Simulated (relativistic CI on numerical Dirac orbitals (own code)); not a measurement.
Energy levels of Ds⁷⁸⁺

These numbers are calculated, not measured: Dirac-Coulomb-Breit CI, KLI orbitals optimised for each configuration, model QED, unscaled Slater integrals (own radial code, finite nucleus).

CI space (outside the closed core [Ar] 3d10): 4s2 4p2, 4s2 4p 4d, 4s 4p3, 4s2 4d2, 4s2 4p 4f, 4p4, 4s 4p2 4d, 4s2 4f2, 4s 4p2 4f, 4p2 4d2, 4s2 4d 4f, 4s 4p 4d2, 4p2 4f2, 4p3 4d, 4s 4p 4d 4f, 4p3 4f. Levels of other configurations are missing.

The lowest level is 4s2 4p2 3P_0, with 67 % of that term; Hund's rules for 4s2 4p2 give 3P with J = 0, in agreement.

```
No.      Configuration  Term  J   E (eV)    %  Next component (%)  Landé g
  1            4s2 4p2    3P  0     0.00   67               33 1S         
  2            4s2 4p2    3P  1   849.94  100                        1.488
  3            4s2 4p2    1D  2   856.80   66               34 3P    1.153
  4        4s 4p3(2P°)   3P°  2  1055.12   49              24 5S°    1.496
  5        4s 4p3(2P°)   1P°  1  1079.85   30              28 3D°    1.116
  6          4s2 4p 4d   3F°  2  1136.44   75              20 1D°    0.749
  7          4s2 4p 4d   3D°  1  1172.80   48              30 1P°    0.841
  8          4s2 4p 4d   3P°  2  1310.72   48              35 3D°    1.279
  9          4s2 4p 4d   3F°  3  1313.10   47              31 1F°    1.098
 10  4s 4p2(1S)<2S> 4d    3D  1  1343.87   48               34 5F    0.471
 11  4s 4p2(1S)<2S> 4d    3D  2  1351.50   30               16 3F    1.101
 12  4s 4p2(1S)<2S> 4d    3D  3  1513.55   38               16 5D    1.325
 13  4s 4p2(1S)<2S> 4d    3D  2  1528.07   26               25 3F    1.039
 14          4s2 4p 4f    3G  3  1612.04   73               19 1F    0.811
 15          4s2 4p 4f    3F  2  1624.09   45               32 1D    0.878
 16          4s2 4p 4f    3D  3  1669.46   53               30 3F    1.193
 17          4s2 4p 4f    3G  4  1670.18   42               32 1G    1.071
 18            4s2 4p2    3P  2  1713.50   65               34 1D    1.314
 19            4s2 4p2    1S  0  1729.12   67               32 3P         
 20  4s 4p2(1S)<2S> 4f   3F°  2  1820.81   46              31 5G°    0.647
 21  4s 4p2(1S)<2S> 4f   3F°  3  1823.93   30              16 3G°    1.048
 22  4s 4p2(1S)<2S> 4f   3F°  4  1874.70   40              17 5D°    1.243
 23  4s 4p2(1S)<2S> 4f   3F°  3  1881.93   26              24 3G°    1.013
 24        4s 4p3(2D°)   3D°  2  1894.68   50              47 5S°    1.545
 25        4s 4p3(2D°)   3D°  3  1912.22   98     1 4s2 4p 4d 3D°    1.313
 26        4s 4p3(2P°)   3P°  0  1920.60   95     5 4s2 4p 4d 3P°         
 27        4s 4p3(2P°)   3P°  1  1936.50   38              21 3S°    1.300
 28        4s 4p3(2D°)   1D°  2  1937.46   70              13 3D°    1.084
 29        4s 4p3(4S°)   3S°  1  1940.89   33              27 3P°    1.325
 30          4s2 4p 4d   3D°  2  2017.15   48              19 1D°    1.049
 31          4s2 4p 4d   3F°  3  2018.79   51              38 1F°    1.065
 32          4s2 4p 4d   3P°  0  2020.38   94        5 4s 4p3 3P°         
 33          4s2 4p 4d   3P°  1  2020.57   53              37 3D°    1.081
 34                4p4    3P  2  2140.31   57               28 1D    1.298
 35          4s2 4p 4d   3F°  4  2153.14   99                        1.237
 36                4p4    1S  0  2155.07   52               27 3P         
 37          4s2 4p 4d   1D°  2  2163.96   44              43 3P°    1.211
 38  4s 4p2(3P)<4P> 4d    5D  1  2176.13   49               23 5F    1.097
 39  4s 4p2(3P)<4P> 4d    5D  0  2177.04   74               15 3P         
 40  4s 4p2(3P)<4P> 4d    5F  2  2177.58   42               22 3F    1.061
 41  4s 4p2(3P)<4P> 4d    5F  3  2182.45   40               36 3F    1.108
 42          4s2 4p 4d   3D°  3  2183.49   66              31 1F°    1.213
 43          4s2 4p 4d   1P°  1  2189.81   61              27 3P°    1.072
 44  4s 4p2(1D)<2D> 4d    3G  4  2198.13   33               27 3F    1.134
 45  4s 4p2(3P)<2P> 4d    3F  2  2210.95   61               13 3P    0.921
 46  4s 4p2(1D)<2D> 4d    1F  3  2216.05   27               22 3G    1.081
 47  4s 4p2(3P)<2P> 4d    3D  1  2218.09   25               16 3P    1.113
 48  4s 4p2(1D)<2D> 4d    3D  2  2221.25   32               21 3P    1.339
 49  4s 4p2(3P)<2P> 4d    3D  1  2222.28   35               23 5P    1.307
 50  4s 4p2(3P)<2P> 4d    3F  3  2222.37   25               23 3G    1.107
 51  4s 4p2(1D)<2D> 4d    3D  1  2246.27   36               26 1P    1.002
 52  4s 4p2(3P)<2P> 4d    3F  2  2248.32   30               24 1D    0.996
 53  4s 4p2(1D)<2D> 4d    3P  0  2250.64   67               16 1S         
 54            4s2 4d2    3F  2  2321.12   62               24 1D    0.793
 55  4s 4p2(3P)<4P> 4d    5D  4  2328.99   46               34 5F    1.376
 56            4s2 4d2    3P  0  2338.31   57               32 1S         
 57  4s 4p2(1D)<2D> 4d    3G  5  2347.97   64               35 5F    1.255
 58  4s 4p2(3P)<4P> 4d    3P  2  2348.84   35               17 5P    1.365
 59  4s 4p2(3P)<4P> 4d    3F  3  2358.85   40               27 5P    1.289
 60  4s 4p2(1D)<2D> 4d    3D  3  2366.47   62               12 1F    1.290
 61  4s 4p2(3P)<4P> 4d    3P  1  2368.44   33               31 3D    1.155
 62  4s 4p2(1D)<2D> 4d    3F  4  2370.60   39               38 1G    1.150
 63  4s 4p2(1D)<2D> 4d    1D  2  2372.88   34               21 3P    1.094
 64  4s 4p2(3P)<2P> 4d    3D  3  2378.34   43               27 3F    1.232
 65  4s 4p2(3P)<2P> 4d    3F  4  2381.85   61               23 3G    1.179
 66  4s 4p2(3P)<4P> 4d    3D  1  2383.52   37               30 1P    0.951
 67  4s 4p2(1D)<2D> 4d    3S  1  2394.86   29               24 1P    1.305
 68  4s 4p2(3P)<4P> 4d    3P  0  2395.34   52               41 1S         
 69  4s 4p2(1D)<2D> 4d    3D  2  2397.23   40               26 1D    1.159
 70  4s 4p2(1D)<2D> 4d    1F  3  2399.28   45               31 3F    1.066
```

Energies count from the lowest computed level; ° marks odd parity. Percentages are summed over parent terms; the parents shown are those of the largest component, closed shells are left out there, and <> holds an intermediate term.

The mean weight of the leading LS term, summed over parents, in these 70 levels is 50 %, and that of the leading jj configuration (from the same eigenvectors) 96 %, so jj coupling describes them better and the LS labels are nominal.

At this charge energies of transitions that change n are usually good to better than 1 %, and those within a shell (Δn = 0) to a few per cent.

LS names give the leading component of a level, which can be under half, so a name can repeat, a term be missing and a line seem to break the LS rules.

The calculation behind this took 1.6 s of wall time on one thread (processor not recorded).
